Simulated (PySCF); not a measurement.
Species: C9H7ClO2.
Numbering: `[CH3:1][c:2]1[c:3]([CH:4]=[O:5])[cH:6][cH:7][cH:8][c:9]1[C:10](=[O:11])[Cl:12]`

Structure used (GFN2-xTB), in Å, numbered top down from 1:
```
atom  x, y, z in Å
C1     0.151   -2.016    0.156
C2     0.030   -0.537   -0.027
C3    -1.232    0.077   -0.092
C4    -2.494   -0.689   -0.085
O5    -3.587   -0.186   -0.034
C6    -1.348    1.462   -0.210
C7    -0.227    2.263   -0.288
C8     1.023    1.678   -0.241
C9     1.163    0.294   -0.111
C10    2.511   -0.288   -0.105
O11    2.863   -1.348   -0.513
Cl12   3.728    0.777    0.638
H13   -0.595   -2.387    0.855
H14    1.134   -2.295    0.522
H15    0.009   -2.518   -0.801
H16   -2.385   -1.784   -0.160
H17   -2.343    1.882   -0.247
H18   -0.322    3.333   -0.390
H19    1.908    2.289   -0.320
```

Probes without a nucleus sit at each ring's centroid and 1 Å off its mean plane on both sides; NICS is minus the shielding there, NICSzz its component along the normal. Level: GIAO PBE0/pcSseg-1 (PySCF, non-relativistic, gas phase) on the GFN2-xTB geometry, one conformer.

Ring bond lengths (Å), with Mayer bond orders in brackets: C2–C3 1.405 (1.30), C3–C6 1.395 (1.42), C6–C7 1.380 (1.42), C7–C8 1.380 (1.44), C8–C9 1.398 (1.38), C9–C2 1.407 (1.32).

**Question.** Give the NICS values of each ring in ppm.

**Answer.** 
```json
{"ring": "C2–C3–C6–C7–C8–C9", "type": "6-membered carbocycle; formal bonds all aromatic", "NICS(0)": "-7.8", "NICS(1), two faces": "-10.7 / -10.5", "NICS(1)zz, two faces": "-24.6 / -24.0", "rms pucker (Å)": "0.00", "centre to ring atoms, mean (Å)": "1.39"}
```

**Question.** What do they say, and how far can they be read as aromaticity?

**Answer.** 
- C2–C3–C6–C7–C8–C9: mean NICS(1)zz -24.3 ppm, shielded. The ring is flat and has no four-coordinate atom; by the NICS criterion it is aromatic.

**Question.** What does the geometric index give? HOMA takes Krygowski's 1993 parameters.

**Answer.** 
- C2–C3–C6–C7–C8–C9: HOMA 0.96 = 1 − EN − GEO, with mean bond length 1.394 Å, EN = α(Ropt − mean)² = 0.010 and GEO = α × variance = 0.029. The geometric and the magnetic index point the same way.

Time: 98 s of wall time; peak memory 1.2 GiB. Hardware: Arm Neoverse N1, one thread, shared host. This is the whole shielding run at PBE0/pcSseg-1, SCF included.
